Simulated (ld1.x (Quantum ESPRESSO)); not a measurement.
Building the TM potential for vanadium (PBE, scalar-relativistic).

ld1.x (Quantum ESPRESSO) 7.5 input, shortened:

```
&input
   title='V', zed=23., rel=1, dft='PBE', iswitch=3,
   config='[Ar] 3d3 4s2 4p0'
 /
 &inputp
   pseudotype=2, tm=.true., lloc=0,
   nlcc=.false.
 /
3
4P  2  1   0.00   0.00  3.25  3.25  0.0
3D  3  2   3.00   0.00  1.15  1.15  0.0
4S  1  0   2.00   0.00  2.65  2.65  0.0
 &test
   configts(1)='3d3 4s2 4p0'
 /
```

All-electron outer shells of the reference configuration (PBE, scalar-relativistic, ld1.x):

| shell | level (eV) | outermost node (bohr) | outermost maximum (bohr) |
| --- | --- | --- | --- |
| 3s | -70.24 | 0.38 | 0.82 |
| 3p | -44.04 | 0.35 | 0.84 |
| 3d | -5.16 | – | 0.90 |
| 4s | -4.70 | 1.17 | 2.76 |
| 4p | -1.44 | 1.30 | 3.63 |

Question: Does the generator finish with these settings?

Answer: Yes, a potential is produced and its reference levels are reproduced.

Question: Estimate the cutoffs (Ry, on a coarse ladder) from which the occupation-weighted sum of valence levels, in a spherical-Bessel basis at the reference potential, stays within 10 and 1 mRy of its value at 400 Ry.

Answer: 140 Ry and 160 Ry.

Question: Does the potential have ghost states?

Answer: No extra level below or beside the all-electron valence levels (p, d, s, f tested).

Question: Which valence shell sets the plane-wave cutoff?

Answer: 3d: its level needs 140 Ry to come within 1 mRy, against 12 Ry for 4s.

Question: Tests: 3d3 4s1 4p0; 3d3 4s0 4p0; 3d2 4s0 4p0; 3d3 4s1 4p1; 3d2 4s2 4p0; 3d4 4s0 4p0; 3d2 4s2 4p1. Which has the largest error in its energy relative to the reference configuration, and how large is it?

Answer: 3d2 4s2 4p1, with -306 meV (all-electron minus pseudo) on +5.78 eV.

Timing: the run behind this took 1.1 s of wall time on one thread (processor not recorded).
